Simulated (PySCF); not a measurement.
N₂O, triplet, at a GFN2-xTB geometry (a higher spin typed on purpose: for a closed-shell molecule this is an excited state); BLYP/STO-3G run with PySCF.

Here is a job for PySCF.
```python
from pyscf import gto, scf, dft

mol = gto.Mole()
mol.atom = '''
    N    -1.11207951    0.18770142   -0.08796653
    N    -0.06669695   -0.37241031    0.09662560
    O     1.03142941    0.16162027   -0.00757669
'''
mol.basis = 'sto-3g'
mol.spin = 2
mol.verbose = 4
mol.build()

mf = dft.UKS(mol)
mf.xc = 'blyp'
mf.kernel()
mf.analyze()
```

Write the output that PySCF gives for this input, abridged.


```
PySCF version 2.14.0

[INPUT] verbose = 4
[INPUT] num. atoms = 3
[INPUT] num. electrons = 22
[INPUT] charge = 0
[INPUT] spin (= nelec alpha-beta = 2S) = 2
[INPUT] symmetry False subgroup None
[INPUT] Mole.unit = angstrom
[INPUT] Symbol           X                Y                Z      unit          X                Y                Z       unit  Magmom
[INPUT]  1 N     -1.112079510000   0.187701420000  -0.087966530000 AA   -2.101525702641   0.354704276992  -0.166232649828 Bohr   0.0
[INPUT]  2 N     -0.066696950000  -0.372410310000   0.096625600000 AA   -0.126038968844  -0.703753491864   0.182595920622 Bohr   0.0
[INPUT]  3 O      1.031429410000   0.161620270000  -0.007576690000 AA    1.949119101722   0.305418046478  -0.014317869031 Bohr   0.0

nuclear repulsion = 59.5980745595263
number of shells = 9
number of NR pGTOs = 45
number of NR cGTOs = 15
basis = sto-3g
ecp = {}

******** <class 'pyscf.dft.uks.UKS'> ********
method = UKS
initial guess = minao
damping factor = 0
level_shift factor = 0
DIIS = <class 'pyscf.scf.diis.CDIIS'>
diis_start_cycle = 1
diis_space = 8
diis_damp = 0
SCF conv_tol = 1e-09
SCF conv_tol_grad = None
SCF max_cycles = 50
direct_scf = True
direct_scf_tol = 1e-13
number electrons alpha = 12  beta = 10
XC library pyscf.dft.libxc version 7.1.2
    S. Lehtola, C. Steigemann, M. J. T. Oliveira, and M. A. L. Marques,  SoftwareX 7, 1–5 (2018)
XC functionals = blyp
    A. D. Becke,  Phys. Rev. A 38, 3098 (1988)
    C. Lee, W. Yang, and R. G. Parr,  Phys. Rev. B 37, 785 (1988)
    B. Miehlich, A. Savin, H. Stoll, and H. Preuss,  Chem. Phys. Lett. 157, 200 (1989)
radial grids:
    Treutler-Ahlrichs [JCP 102, 346 (1995); DOI:10.1063/1.469408] (M4) radial grids

becke partition: Becke, JCP 88, 2547 (1988); DOI:10.1063/1.454033
pruning grids: <function nwchem_prune>
grids dens level: 3
symmetrized grids: False
atomic radii adjust function: <function treutler_atomic_radii_adjust>
small_rho_cutoff = 0
Set gradient conv threshold to 3.16228e-05
tot grids = 41888
init E= -182.664054354783

cycle= 1 E= -181.938085904494  delta_E= 0.726  |g|= 0.339  |ddm|= 2.21
cycle= 2 E= -181.788127189527  delta_E= 0.15  |g|= 0.606  |ddm|= 1.11

cycle= 3 E= -182.003011606977  delta_E= -0.215  |g|= 0.0506  |ddm|= 0.724

cycle= 4 E= -182.000497617525  delta_E= 0.00251  |g|= 0.0805  |ddm|= 0.159

cycle= 5 E= -182.004803945546  delta_E= -0.00431  |g|= 0.00306  |ddm|= 0.0979

cycle= 6 E= -182.004811881998  delta_E= -7.94e-06  |g|= 0.000522  |ddm|= 0.00602

cycle= 7 E= -182.004812214431  delta_E= -3.32e-07  |g|= 0.000115  |ddm|= 0.00146

cycle= 8 E= -182.004812243346  delta_E= -2.89e-08  |g|= 3.77e-05  |ddm|= 0.000495

cycle= 9 E= -182.004812246011  delta_E= -2.66e-09  |g|= 4.26e-06  |ddm|= 0.000176

cycle= 10 E= -182.004812246067  delta_E= -5.65e-11  |g|= 6.33e-07  |ddm|= 2.99e-05

Extra cycle  E= -182.004812246065  delta_E= 1.99e-12  |g|= 1.99e-06  |ddm|= 3.43e-06
converged SCF energy = -182.004812246065  <S^2> = 2.0012729  2S+1 = 3.0008485
**** SCF Summaries ****
Total Energy =                        -182.004812246065029
Nuclear Repulsion Energy =              59.598074559526289
One-electron Energy =                 -366.268226704282995
Two-electron Energy =                  124.665339898691670
Two-electron Coulomb Energy =          146.911123864634021
DFT Exchange-Correlation Energy =      -22.245783965942348
**** MO energy ****
                             alpha | beta                alpha | beta
MO #1   energy= -18.7096456739094  | -18.6972469449927  occ= 1 | 1
MO #2   energy= -14.0388986095879  | -14.0347799660873  occ= 1 | 1
MO #3   energy= -13.8868327879779  | -13.8751647387369  occ= 1 | 1
MO #4   energy= -1.10358192567295  | -1.07502514829708  occ= 1 | 1
MO #5   energy= -0.882840453673345 | -0.845714548609143 occ= 1 | 1
MO #6   energy= -0.484067082948879 | -0.443131192263109 occ= 1 | 1
MO #7   energy= -0.414658499457989 | -0.392507941018572 occ= 1 | 1
MO #8   energy= -0.405797032970905 | -0.357531287941361 occ= 1 | 1
MO #9   energy= -0.333499752507938 | -0.289792111870775 occ= 1 | 1
MO #10  energy= -0.216150397731052 | -0.171341081856432 occ= 1 | 1
MO #11  energy= -0.195172095416852 | -0.121405031178281 occ= 1 | 0
MO #12  energy= -0.105667082207794 | -0.018849797394426 occ= 1 | 0
MO #13  energy= 0.0197353443762528 | 0.0401765333167819 occ= 0 | 0
MO #14  energy= 0.341257186105513  | 0.376806414868912  occ= 0 | 0
MO #15  energy= 0.54056525272697   | 0.576361451705611  occ= 0 | 0

To work with the spin densities directly, `use mulliken_meta_spin()` only printing them here.

 ** Mulliken spin pop alpha/beta on meta-lowdin orthogonal AOs **
 ** Mulliken Spin Density (per AO)  **
spin_pop of  0 N 1s       -0.00000
spin_pop of  0 N 2s        0.01054
spin_pop of  0 N 2px       0.26134
spin_pop of  0 N 2py       0.59573
spin_pop of  0 N 2pz       0.05567
spin_pop of  1 N 1s        0.00000
spin_pop of  1 N 2s        0.08957
spin_pop of  1 N 2px      -0.01357
spin_pop of  1 N 2py       0.19770
spin_pop of  1 N 2pz      -0.00428
spin_pop of  2 O 1s        0.00000
spin_pop of  2 O 2s        0.00468
spin_pop of  2 O 2px       0.21051
spin_pop of  2 O 2py       0.54897
spin_pop of  2 O 2pz       0.04313
 ** Mulliken Spin Density (per atom)  **
spin density of  0 N =      0.92328
spin density of  1 N =      0.26943
spin density of  2 O =      0.80729
 ** Mulliken pop alpha/beta on meta-lowdin orthogonal AOs **
 ** Mulliken pop       alpha | beta **
pop of  0 N 1s        0.99994 | 0.99994
pop of  0 N 2s        0.88187 | 0.87132
pop of  0 N 2px       0.66547 | 0.40413
pop of  0 N 2py       0.86703 | 0.27130
pop of  0 N 2pz       0.59471 | 0.53904
pop of  1 N 1s        0.99993 | 0.99992
pop of  1 N 2s        0.75077 | 0.66120
pop of  1 N 2px       0.48881 | 0.50238
pop of  1 N 2py       0.76802 | 0.57032
pop of  1 N 2pz       0.60020 | 0.60447
pop of  2 O 1s        0.99995 | 0.99995
pop of  2 O 2s        0.92099 | 0.91631
pop of  2 O 2px       0.69664 | 0.48613
pop of  2 O 2py       0.92101 | 0.37205
pop of  2 O 2pz       0.84465 | 0.80152
In total            12.00000 | 10.00000
 ** Mulliken atomic charges   ( Nelec_alpha | Nelec_beta ) **
charge of  0N =     -0.09476  (     4.00902      3.08574 )
charge of  1N =      0.05396  (     3.60773      3.33830 )
charge of  2O =      0.04079  (     4.38325      3.57596 )
Dipole moment(X, Y, Z, Debye):  0.87690, -0.08123,  0.05163
```
